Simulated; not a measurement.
Intended: C₄H₁₁As, triplet, at the geometry of the source list (a higher spin typed on purpose: for a closed-shell molecule this is an excited state), HF/6-31G.

Input for the program:
Input:
```yaml
crystal:
  periodic: [false, false, false]
  atoms:
    - {symbol: C, position_ang: [-0.08740000, 1.16880000, 0.76160000]}
    - {symbol: C, position_ang: [0.00820000, -0.09490000, -0.08360000]}
    - {symbol: C, position_ang: [-0.10500000, -1.32450000, 0.81330000]}
    - {symbol: C, position_ang: [-1.10940000, -0.10710000, -1.12230000]}
    - {symbol: As, position_ang: [1.77300000, -0.19690000, -1.06620000]}
    - {symbol: H, position_ang: [-1.03760000, 1.20090000, 1.29690000]}
    - {symbol: H, position_ang: [-0.02260000, 2.05890000, 0.13380000]}
    - {symbol: H, position_ang: [0.71770000, 1.20280000, 1.49660000]}
    - {symbol: H, position_ang: [-0.02570000, -2.24060000, 0.22260000]}
    - {symbol: H, position_ang: [-1.05540000, -1.33510000, 1.34390000]}
    - {symbol: H, position_ang: [0.69840000, -1.32720000, 1.55240000]}
    - {symbol: H, position_ang: [-1.06060000, -1.01630000, -1.72710000]}
    - {symbol: H, position_ang: [-1.01950000, 0.75420000, -1.78950000]}
    - {symbol: H, position_ang: [-2.08880000, -0.06700000, -0.64170000]}
    - {symbol: H, position_ang: [1.81890000, 1.27520000, -1.36110000]}
    - {symbol: H, position_ang: [2.59580000, 0.04890000, 0.17040000]}
basis:
  gaussian:
    orbitals: 6-31G
hamiltonian:
  xc: hf
```

What the program printed (banner, timings and long lists left out):

```
Functional definition: HF
1110 factors; integrals over basis functions are off by at most 3.1e-4 eV
mean field evaluation 1: about -65077.2801 eV, gradient 2.7e1 eV
mean field evaluation 2: about -65077.4211 eV, gradient 2.7e1 eV
mean field evaluation 4: about -65079.7285 eV, gradient 3.1e0 eV
mean field evaluation 8: about -65079.7571 eV, gradient 1.4e-1 eV
mean field -65079.75715153 eV, -2391.6369626749 hartree, gradient 2.6e-5 eV, S^2 0.000000; 0 other end points of the search recorded, 0 dependent functions left out
reference -65079.75715153 eV, -2391.6369626749 hartree; 34, 34 occupied and 53, 53 virtual orbitals, 1110 factors
Total energy: -65079.75715153 eV, -2391.6369626749 hartree
```

Problem. Find the mistake and give the fix.

Solution. The magnetization block was left out for an open shell. The run ends without an error, but with the wrong result: -2391.63696 Eh against -2391.44633 Eh for the correct input (-119.6 kcal/mol). Signs: <S^2> 0.00 in place of 2.03. Mend: spin_polarized with the unpaired electrons.
```diff
   xc: hf
+magnetization: {spin_polarized: true, initial_magnetization: 2}
```
